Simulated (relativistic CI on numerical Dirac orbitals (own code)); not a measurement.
# No²³⁺: sensitivity of the levels to the model

Base calculation: Dirac-Coulomb-Breit CI, separate exchange-only KLI orbitals for each configuration, a model potential for QED, unscaled Slater integrals.

Configurations in the expansion (outside the closed core [Kr] 4d10 4f14 5s2): 5p⁶5d¹⁰6s, 5p⁶5d¹⁰5f, 5p⁶5d¹⁰6p, 5p⁶5d¹⁰6d, 5p⁶5d⁹6s5f, 5p⁶5d¹⁰6f, 5p⁶5d⁹6s², 5p⁶5d¹⁰5g, 5p⁶5d¹⁰6g, 5p⁶5d⁹6s5g, 5p⁶5d¹⁰7s, 5p⁵5d¹⁰6s5f. Double excitations out of closed p, d and f shells are left out; levels of such configurations are missing from the list, as are those of other unlisted configurations, and high levels can miss mixing partners.

Variants: (1) P86 correlation estimate; (2) non-relativistic limit. Shifts of the energy above 5p⁶5d¹⁰6s ²S1/2, in cm⁻¹, for the lowest level and the first level of each name with at least 55 % of one term (blank where a level changes its place among those of its configuration and J or its character, or is not in the variant):

| Level | Base | Δ(1) | Δ(2) |
| --- | --- | --- | --- |
| 5p⁶5d¹⁰6s ²S1/2 | 0 | 0 | 0 |
| 5p⁶5d¹⁰5f ²F°5/2 | 63381 | -6781 | -538134 |
| 5p⁶5d¹⁰5f ²F°7/2 | 95823 | -6781 | -570576 |
| 5p⁶5d¹⁰6p ²P°1/2 | 293587 | +2735 | -58378 |
| 5p⁶5d¹⁰6p ²P°3/2 | 629618 | +2733 | -394409 |
| 5p⁶5d¹⁰6d ²D3/2 | 1086186 | +4948 | -417215 |
| 5p⁶5d¹⁰6d ²D5/2 | 1143654 | +4963 | -474683 |
| 5p⁶5d⁹6s5f ⁴P°1/2 | 1206386 | +1439 | +3964 |
| 5p⁶5d⁹6s5f ⁴P°3/2 | 1221019 | +1439 | -10669 |
| 5p⁶5d⁹6s² ²D5/2 | 1221486 | +6620 | +555418 |
| 5p⁶5d⁹6s5f ²P°1/2 | 1234208 | +1440 | -9726 |
| 5p⁶5d⁹6s5f ⁴H°11/2 | 1246928 | +1439 | -7354 |
| 5p⁶5d⁹6s5f ⁴H°13/2 | 1264168 | +1439 | -24593 |
| 5p⁶5d⁹6s5f ²H°11/2 | 1282841 | +1439 | -29264 |

At this charge transitions that keep the count of f electrons are usually good to a few per cent. Levels that differ in their count of f electrons can be misplaced by several ten thousand cm⁻¹, since the correlation energy of f electrons is missing or only estimated; rates across such gaps can be off by orders of magnitude.

Ionisation energy from one configuration of each of the two ions, the ground ones as tabulated or assumed: base 520.153 eV; P86 correlation estimate 521.127 eV. The NIST ASD value (theoretical) is 520 ± 4 eV.

LS names give the leading component of a level, which can be under half, so a name can repeat, a term be missing and a line seem to break the LS rules.

Timing: 3 timed runs behind this took 1.1 to 1.8 s of wall time each, on one thread of Arm Neoverse N1. The hosts were shared with other jobs.
